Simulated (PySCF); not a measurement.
# Telling isomers of C$_{2}$H$_{9}$FO$_{2}$Si$_{2}$ apart by NMR

Computed data (PySCF 2.14): geometry from GFN2-xTB, shielding tensors at PBE0/pcSseg-1 (GIAO). Fast rotation and ring inversion assumed for equivalent nuclei, non-relativistic Hamiltonian, no solvent, one conformer.

Shifts are taken against calculated references (same method and geometry level): ¹H (σ = 31.72 ppm) and ¹³C (σ = 186.93 ppm) against TMS. Splittings of carbon signals by F and P are missing where no couplings were computed. Where no couplings were computed, multiplicities follow the n + 1 count of equivalent neighbours, and m marks all less simple cases (inequivalent or close neighbours, rings, F or P nearby). Shifts are as computed. Against solution values, carbons near 30 ppm lie about +3 ppm off and those near 130 ppm about +5 ppm. Of 1309 compounds with measured shifts, 239 miss one by over three times the rms of a fit or turn the order of signals round; such compounds aren't used in these exercises.

(1) Tabulate the signals of `CCO[SiH2]O[SiH2]F`, `FC[SiH2]OCO[SiH3]`, `CO[SiH2]O[SiH2]CF`, `F[SiH2]OCOC[SiH3]` and their relative energies.

(2) What is the quickest way to tell FC[SiH2]OCO[SiH3] from CO[SiH2]O[SiH2]CF?

(3) What is the quickest way to tell CCO[SiH2]O[SiH2]F from F[SiH2]OCOC[SiH3]?

(4) What is the quickest way to tell CCO[SiH2]O[SiH2]F from CO[SiH2]O[SiH2]CF?

Results:

(1) 
```json
{"SMILES": "CCO[SiH2]O[SiH2]F", "carbon types": "1×CH2 1×CH3", "δC": "59.6, 20.3", "δH": "5.05 (s, 2H), 4.98 (m, 2H), 4.01 (q, 2H), 1.37 (t, 3H)", "E rel. (kcal/mol)": "0.0"}
{"SMILES": "FC[SiH2]OCO[SiH3]", "carbon types": "2×CH2", "δC": "89.2, 76.6", "δH": "5.44 (s, 2H), 5.18 (m, 2H), 5.05 (m, 2H), 4.73 (s, 3H)", "E rel. (kcal/mol)": "89.9"}
{"SMILES": "CO[SiH2]O[SiH2]CF", "carbon types": "1×CH2 1×CH3", "δC": "78.1, 50.7", "δH": "5.19 (m, 2H), 5.01 (m, 2H), 4.88 (s, 2H), 3.89 (s, 3H)", "E rel. (kcal/mol)": "51.7"}
{"SMILES": "F[SiH2]OCOC[SiH3]", "carbon types": "2×CH2", "δC": "95.2, 56.9", "δH": "5.31 (s, 2H), 4.85 (m, 2H), 3.99 (t, 3H), 3.71 (q, 2H)", "E rel. (kcal/mol)": "68.6"}
```

Energies are electronic energies at PBE0/pcSseg-1 on these geometries, without zero-point or thermal terms, each for the one conformer computed, which needn't be the lowest.

(2) Both give the same number of carbon signals, but DEPT or the intensities differ. The first has an sp3 carbon bearing two oxygens (CH2) at 89.2 ppm, the second a methyl carbon bonded to O (CH3) at 50.7 ppm. Their most deshielded carbons lie at 89.2 and 78.1 ppm.

(3) Both give the same number of carbon signals, but DEPT or the intensities differ. The first has a methyl carbon (CH3) at 20.3 ppm, the second an sp3 carbon bearing two oxygens (CH2) at 95.2 ppm. Their most deshielded carbons lie at 59.6 and 95.2 ppm.

(4) Both give the same number of carbon signals, with the same numbers of each carbon type, so the positions decide. The first has a methyl carbon (CH3) at 20.3 ppm, the second a methyl carbon bonded to O (CH3) at 50.7 ppm. Their most deshielded carbons lie at 59.6 and 78.1 ppm.

Time and hardware: 4 timed runs behind this (PBE0/pcSseg-1 NMR shielding; inputs of 16 atoms) took 47 to 59 s of wall time each, on one thread of Arm Neoverse N1. The hosts were shared with other jobs, which can slow a run.
